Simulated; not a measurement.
Results of a calculation; reference values are marked as such.
Hs III, configuration [Rn] 5f14 6d4 7s1 6f1 (not the ground configuration). Code: a radial shooting solver on a logarithmic mesh with Libxc functionals. Model: scalar-relativistic Kohn-Sham, r2SCAN, spin-polarised, spherical densities, finite nucleus; open shells are filled with parallel spins first (spin-orbit coupling, left out, can overturn this in heavy ions); meta-GGA in the generalised Kohn-Sham scheme; Fermi nuclear charge, rms radius 5.97 fm (estimated from 0.836 A^(1/3) + 0.57 fm).

Radial electron density D(r) = 4 pi r^2 rho(r):

```
   r/bohr * D(r) (the largest magnitude, 220, reaches the edge; | marks zero)
 0.002067 |                          *
 0.002892 |                                *
 0.004015 |                                      *
 0.005618 |                                         *
 0.007799 |                                       *
  0.01091 |                                   *
  0.01515 |                                   *
   0.0212 |                                            *
  0.02943 |                                                      *
  0.04118 |                                                   *
  0.05763 |                                           *
     0.08 |                                                   *
   0.1119 |                                                   *
   0.1554 |                                    *
   0.2175 |                                          *
   0.3019 |                             *
   0.4224 |                *
   0.5864 |               *
   0.8206 |         *
    1.148 |    *
    1.594 | *
     2.23 |*
    3.096 *
    4.333 *
    6.015 *
    8.417 *
    11.68 *
```

D(r) has 5 maxima, at r = 0.00585, 0.0329, 0.0954, 0.226, 0.524 bohr, and minima at 0.0131, 0.0586, 0.163, 0.436 bohr, inside which lie 1.79, 10.57, 30.22, 62.83 electrons.

Time and hardware: the calculation behind this took 0.45 s of wall time on one thread (processor not recorded).
